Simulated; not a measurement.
Reactions of C3H9FOSi, SMILES `CCO[SiH](C)F`.

Calculated with an electronic-structure code (gas phase, PBE0-D4/def2-TZVP geometries, no zero-point term in ΔE). CCSD(T)/CBS is the MP2 limit (def2-TZVPP, def2-QZVPP) plus CCSD(T) − MP2 in def2-TZVPP, frozen cores. This one scheme is used for every species, atoms too. No spin–orbit coupling; open shells (•) take unrestricted orbitals. Spin–orbit coupling would lower the free atoms: a little for C, F, O, Si. Each species was taken in one conformer, which may not be the lowest.

(1) Order these by ΔE at CCSD(T)/CBS, lowest first. (Estimate.)
A. `CCO[SiH](C)F` + `[SiH3]N[SiH](Cl)Cl` → `C[SiH](F)N[SiH](Cl)Cl` + `CCO[SiH3]`
B. `CCO[SiH](C)F` + H₂ → `C[SiH2]F` + `CCO`
C. `CCO[SiH](C)F` → `C[SiH2]F` + `CC=O`
D. `CCO[SiH](C)F` → `C[SiH](O)F` + `C=C`
E. `CCO[SiH](C)F` → 3 C• + F• + 9 H• + O• + Si•
F. `CCO[SiH](C)F` + `CBF` → `CCB(C)F` + `C[SiH](O)F`
G. `CCO[SiH](C)F` + `N[SiH](O)O` → `C[SiH](F)N[SiH](O)O` + `CCO`
H. `CCO[SiH](C)F` + H₂S → `C[SiH](F)S` + `CCO`

Largest T1 diagnostic: 0.014, for `CC=O`.

## Answers

(1) F (-20.8 kcal/mol), A (+0.7 kcal/mol), G (+8.4 kcal/mol), H (+12.0 kcal/mol), D (+15.2 kcal/mol), B (+23.7 kcal/mol), C (+48.2 kcal/mol), E (+1414.3 kcal/mol).

Wall times of runs on species here: PBE0-D4/def2-TZVP vibrational analysis (13 runs), 0.15 s to 2.9 min each. They ran on 2 to 4 threads of various AMD EPYC, Arm Neoverse and Intel Xeon processors (where recorded). Some shared hosts; development build.
